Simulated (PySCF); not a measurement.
FSr (SMILES [F][Sr+]), charge +1, singlet, geometry from GFN2-xTB (such geometries of metal compounds can be far from the true shape) (core potentials on Sr).

PySCF was given this input:
```python
from pyscf import gto, scf, dft, solvent

mol = gto.M(
    atom='''
Sr   -0.00000000   -0.00000000   -0.41292724
F     0.00000000    0.00000000    1.74347059
''',
    basis='def2-svpd',
    ecp={'Sr': 'def2-svpd'},
    charge=1,
    verbose=4,
)

mf = dft.RKS(mol)
mf.xc = 'm062x'
mf = mf.PCM()
mf.with_solvent.method = 'IEF-PCM'
mf.with_solvent.eps = 4.7113
mf.with_solvent.vdw_scale = 1.1
mf.kernel()
```

What does this run give for the HOMO-LUMO gap, total energy, number of basis functions, HOMO energy?


```yaml
HOMO-LUMO gap: 10.08 eV
total_energy: -130.320467 Ha
number_of_basis_functions: 49
HOMO energy: -12.60 eV
```
